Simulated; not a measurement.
Ideal-gas functions of BrFH₂InN (`[NH2][In]([F])[Br]`) at 400 K and 1 bar, from a frequency run at PBE0-D4/def2-TZVP.

Molar mass 229.74 g/mol, point group C1 (symmetry number 1), electronic degeneracy 1, moments of inertia 101.643, 404.22, 505.113 u Å². Harmonic wavenumbers (cm⁻¹, unscaled): 86, 120, 124, 258, 272, 458, 595, 637, 821, 1550, 3559, 3665.

Use S(trans) = R[1.5 ln M + 2.5 ln T − 1.1517]; rotational temperatures θ = 24.2544 K / I; S(rot) = R[ln(√π/σ · √(T³/θAθBθC)) + 1.5]; for each mode x = 1.438777 ν̃/T, S = R[x/(eˣ − 1) − ln(1 − e⁻ˣ)] and H = RT x/(eˣ − 1); 1 cm⁻¹ = 0.0119627 kJ/mol; R = 8.31446 J/(mol·K).

By hand: the entropy, in J/(mol·K).

Translation 182.8. Rotation: θ = 0.2386, 0.06, 0.048 K, giving 122.2. Vibration, mode by mode: 18.10, 15.36, 15.10, 9.23, 8.82, 5.04, 3.41, 3.03, 1.80, 0.21, 0.00, 0.00, in all 80.1. Electronic 0.0. Sum 385.1 J/(mol·K).

By hand: H − E and G − E in kJ/mol, counted from the electronic energy.

Zero-point energy ½ × 12145 × 0.0119627 = 72.6; thermal vibration 15.8; translation, rotation and pV give 4 RT = 13.3. H − E = 101.7 kJ/mol, and G − E = 101.7 − 400 × 385.1/1000 = -52.3 kJ/mol.

Vibration gives 21 % of the entropy, 48.6 J/(mol·K) of it from the modes under 150 cm⁻¹: soft modes count most, and the harmonic formula is weakest for them. The sum counts one conformer and one mirror image; others add a mixing term.

Wall times of runs on this molecule (6 atoms): PBE0-D4/def2-TZVP relaxation, 28 s; PBE0-D4/def2-TZVP vibrational analysis, 82 s. They ran on 4 threads of Arm Neoverse V1. The hosts were shared with other jobs. The program was a development build.
